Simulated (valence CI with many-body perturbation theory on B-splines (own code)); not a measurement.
Level structure of Mc⁴⁴⁺

Method: configuration interaction combined with many-body perturbation theory (CI+MBPT): three valence electrons over a frozen Dirac-Fock core [Xe] 4f14, a basis of 9 s, 9 p, 10 d, 8 f, 5 g, 3 h, 1 i functions for each j, with the one-electron correlation potential Σ1 (screened to all orders), the two-electron term Σ2, the three-electron term Σ3, Breit, model QED; selected single and double excitations, second order for the rest (own B-spline code, finite nucleus).

The last digits are not significant, and no measured levels were compared; by estimate large intervals hold to a few tenths of a per cent, small ones and those within an open d or f shell to about a per cent. The list stops below the first excitations out of the core. Only levels of the ground parity were solved; by the run's estimate the other parity begins above the list, which can be wrong where configurations are misplaced. The start configuration was taken from a lighter ion of the sequence.

Levels 1 to 16 of 16, with energies above the lowest level, (5d3/2^3) J=3/2. "Leading %" is the weight of the configuration and term that name the level; weights of strongly mixed levels are sums over their largest components and can fall short. In the jj column 3d3/2^4 stands for four electrons in 3d with j = 3/2. Lifetimes count E1, E2, E3, M1 and M2 decay at the calculated energies, and are blank where another channel may lead or the interval is too uncertain; long ones can be off by a factor of two.

```csv
No.,Configuration,Term,J,E (eV),Leading %,Lifetime,g,Leading jj
1,5d3,2D,3/2,0.00,42,,0.760,5d3/2^3 (100 %)
2,5d3,4F,5/2,44.97,78,977 ns,1.064,5d3/2^2 5d5/2 (100 %)
3,5d3,4P,3/2,46.70,38,1.26 μs,1.157,5d3/2^2 5d5/2 (100 %)
4,5d3,2H,9/2,48.61,50,,1.027,5d3/2^2 5d5/2 (100 %)
5,5d3,4P,1/2,48.63,56,3.33 μs,1.777,5d3/2^2 5d5/2 (100 %)
6,5d3,2G,7/2,48.73,51,262 μs,1.034,5d3/2^2 5d5/2 (99 %)
7,5d3,2D,5/2,56.76,52,13.9 μs,1.204,5d3/2^2 5d5/2 (99 %)
8,5d3,4F,7/2,92.93,73,579 ns,1.144,5d3/2 5d5/2^2 (100 %)
9,5d3,4F,9/2,94.86,48,977 ns,1.133,5d3/2 5d5/2^2 (100 %)
10,5d3,4P,3/2,96.10,40,536 ns,1.099,5d3/2 5d5/2^2 (100 %)
11,5d3,2P,1/2,97.13,56,783 ns,1.551,5d3/2 5d5/2^2 (100 %)
12,5d3,4P,5/2,97.19,49,904 ns,1.341,5d3/2 5d5/2^2 (99 %)
13,5d3,2H,11/2,98.07,100,2.57 μs,1.086,5d3/2 5d5/2^2 (100 %)
14,5d3,2F,7/2,100.70,74,2.02 μs,1.078,5d3/2 5d5/2^2 (100 %)
15,5d3,2F,5/2,100.80,45,1.58 μs,1.073,5d3/2 5d5/2^2 (99 %)
16,5d3,2D,3/2,107.59,85,1.20 μs,0.850,5d3/2 5d5/2^2 (99 %)
```

The ionisation energy to 5d2 3F_2 of the next ion comes out as 1728.8 eV. All 16 levels together are meant to be complete up to 140.83 eV.

Timing: the run behind this took 77 s of wall time on one thread of Arm Neoverse V1. The host was shared with other jobs, which can slow a run.
